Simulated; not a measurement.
Results of a calculation; reference values are marked as such.
The antimony ion Sb3+, 48 electrons, occupied as [Kr] 4d10 5s2. Code: a radial shooting solver on a logarithmic mesh with Libxc functionals. Model: scalar-relativistic Kohn-Sham, r2SCAN, spin-unpolarised, spherical densities, finite nucleus; meta-GGA in the generalised Kohn-Sham scheme; Fermi nuclear charge, rms radius 4.6802 fm.

Local quantities along the radius. ELF = 1/(1 + alpha^2) is the electron localisation function; alpha = (tau - tau_W)/tau_unif compares the Pauli kinetic energy density with that of the uniform gas. tau is taken from the large components.

```
   r/bohr * ELF (the largest magnitude, 0.999, reaches the edge; | marks zero)
 0.001722 |                                                      *
 0.001973 |                                                      *
 0.002279 |                                                      *
 0.002611 |                                                      *
 0.002991 |                                                      *
 0.003454 |                                                      *
 0.003957 |                                                      *
  0.00457 |                                                      *
 0.005236 |                                                      *
 0.006047 |                                                      *
 0.006928 |                                                      *
 0.007938 |                                                      *
 0.009167 |                                                      *
   0.0105 |                                                      *
  0.01213 |                                                     *
   0.0139 |                                                     *
  0.01605 |                                                    *
  0.01839 |                                                   *
  0.02106 |                                                *
  0.02433 |                                           *
  0.02787 |                                   *
  0.03219 |                         *
  0.03688 |                   *
  0.04259 |                *
  0.04879 |                  *
   0.0559 |                        *
  0.06456 |                                *
  0.07397 |                                      *
  0.08542 |                                        *
  0.09787 |                                        *
    0.113 |                                   *
   0.1295 |                          *
   0.1484 |                  *
   0.1713 |                 *
   0.1963 |                      *
   0.2267 |                                *
   0.2597 |                                       *
   0.2999 |                                         *
   0.3436 |                                       *
   0.3937 |                            *
   0.4547 |             *
   0.5209 |         *
   0.6016 |                   *
   0.6893 |                                  *
    0.796 |                                         *
    0.912 |                                         *
    1.045 |                                     *
    1.207 |                             *
    1.382 |                     *
    1.597 |               *
    1.829 |              *
    2.112 |                 *
     2.42 |                        *
    2.773 |                              *
    3.202 |                                  *
    3.669 |                                  *
    4.237 |                              *
    4.854 |                    *
    5.606 |      *
```

On this mesh the ELF has minima near r = 0.043, 0.17, 0.52, 1.8 bohr, which separate the shells, and maxima near 0.085 (0.75), 0.30 (0.77), 0.80 (0.76), 3.7 (0.64).

Time and hardware: the run behind this took 0.15 s of wall time on one thread of Intel Xeon Platinum 8259CL. The host was shared with other jobs, which can slow a run.
